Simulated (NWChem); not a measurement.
System: C₂H₅AuS; SMILES of its parts C=C.[SH][Au]

Here is an NWChem input.

```
start job
memory heap 200 mb stack 900 mb global 1100 mb
geometry units angstroms noautoz
  Au     0.006003    -0.035649    -0.010100
  S      0.010873     2.242002    -0.069866
  H      0.020643     2.431517     1.269945
  C     -0.691180    -2.105247    -0.007237
  C      0.693695    -2.108425    -0.015554
  H     -1.249335    -2.244522     0.923970
  H     -1.260964    -2.241641    -0.931824
  H      1.251683    -2.247386    -0.946929
  H      1.262366    -2.250368     0.908864
end
basis spherical
  * library def2-svp
end
ecp
  Au library def2-ecp
end
dft
  xc scan
  iterations 150
  mulliken
end
task dft gradient
```

Excerpt of the output:

```
             Northwest Computational Chemistry Package (NWChem) 7.3.0
             --------------------------------------------------------

 CS  symmetry detected

                             Geometry "geometry" -> ""
                             -------------------------

 Output coordinates in angstroms (scale by  1.889725989 to convert to a.u.)

  No.       Tag          Charge          X              Y              Z
 ---- ---------------- ---------- -------------- -------------- --------------
    1 Au                  79.0000    -0.00287344    -0.04654371     0.00000000
    2 S                   16.0000    -0.05430145     2.23131602     0.00000000
    3 H                    1.0000     1.28622620     2.41594642     0.00000000
    4 C                    6.0000    -0.01175165    -2.11771752    -0.69245180
    5 C                    6.0000    -0.01175165    -2.11771752     0.69245180
    6 H                    1.0000     0.91555667    -2.26170999    -1.25587660
    7 H                    1.0000    -0.94024731    -2.25200980    -1.25634947
    8 H                    1.0000    -0.94024731    -2.25200980     1.25634947
    9 H                    1.0000     0.91555667    -2.26170999     1.25587660

 Effective nuclear repulsion energy (a.u.)     670.8721524818

      Symmetry information
      --------------------

 Group name             Cs
 Group number              2
 Group order               2
 No. of unique centers     6

                                 NWChem DFT Module
                                 -----------------

 Summary of "ao basis" -> "ao basis" (spherical)
 ------------------------------------------------------------------------------
       Tag                 Description            Shells   Functions and Types
 ---------------- ------------------------------  ------  ---------------------
 Au                         def2-svp                12       32   6s3p2d1f
 S                          def2-svp                 8       18   4s3p1d
 H                          def2-svp                 3        5   2s1p
 C                          def2-svp                 6       14   3s2p1d

      Symmetry analysis of basis
      --------------------------

        a'         63
        a"         40

            General Information
            -------------------
          SCF calculation type: DFT
          Wavefunction type:  closed shell.
          No. of atoms     :     9
          No. of electrons :    52
           Alpha electrons :    26
            Beta electrons :    26
          Charge           :     0
          Spin multiplicity:     1
          Use of symmetry is: on ; symmetry adaption is: on
          Maximum number of iterations: 150
          AO basis - number of functions:   103
                     number of shells:    47
          Convergence on energy requested:  1.00D-06
          Convergence on density requested:  1.00D-05
          Convergence on gradient requested:  5.00D-04

              XC Information
              --------------
                         SCAN Method XC Functional
                  SCAN metaGGA Exchange Functional  1.000
                        SCAN Correlation Potential  1.000

             Grid Information
             ----------------
          Grid used for XC integration:  medium
          Radial quadrature: Mura-Knowles
          Angular quadrature: Lebedev.
          Tag              B.-S. Rad. Rad. Pts. Rad. Cut. Ang. Pts.
          ---              ---------- --------- --------- ---------
          Au                  1.35      123           9.0       590
          S                   1.00       88          12.0       590
          H                   0.35       45          13.0       434
          C                   0.70       49          12.0       434
          Grid pruning is: on
          Number of quadrature shells:   395
          Spatial weights used:  Erf1

      Superposition of Atomic Density Guess
      -------------------------------------

 Sum of atomic energies:        -627.53742718

      Non-variational initial energy
      ------------------------------

 Total energy =    -611.532559
 1-e energy   =   -1317.757873
 2-e energy   =     491.131261
 HOMO         =      -0.301525
 LUMO         =      -0.037984

      Symmetry analysis of molecular orbitals - initial
      -------------------------------------------------

  Numbering of irreducible representations:

     1 a'          2 a"

  Orbital symmetries:

     1 a'          2 a'          3 a"          4 a'          5 a'
     6 a'          7 a"          8 a'          9 a'         10 a"
    11 a'         12 a'         13 a'         14 a"         15 a'
    16 a'         17 a'         18 a"         19 a'         20 a"
    21 a'         22 a'         23 a'         24 a"         25 a'
    26 a"         27 a"         28 a'         29 a'         30 a'
    31 a"         32 a'         33 a'         34 a"         35 a'
    36 a"

     ---------------------------------------------
      Total Density - Mulliken Population Analysis
     ---------------------------------------------

[...]

                         DFT ENERGY GRADIENTS

    atom               coordinates                        gradient
                 x          y          z           x          y          z
   1 Au     -0.005430  -0.087955   0.000000   -0.000235  -0.000586   0.000000
   2 S      -0.102615   4.216576   0.000000    0.000523   0.003340   0.000000
   3 H       2.430615   4.565477   0.000000   -0.000302   0.000476   0.000000
   4 C      -0.022207  -4.001906  -1.308544   -0.000023  -0.002051   0.005881
   5 C      -0.022207  -4.001906   1.308544   -0.000023  -0.002051  -0.005881
   6 H       1.730151  -4.274012  -2.373263   -0.000046   0.000219   0.000007
   7 H      -1.776810  -4.255681  -2.374156    0.000076   0.000218   0.000005
   8 H      -1.776810  -4.255681   2.374156    0.000076   0.000218  -0.000005
   9 H       1.730151  -4.274012   2.373263   -0.000046   0.000219  -0.000007
```

Level: SCAN/def2-SVP with def2 effective core potentials on Au. Geometry: optimised at PBE0/def2-SVP. No frequency run checked for a minimum. def2 effective core potentials on Au; no spin-orbit coupling.
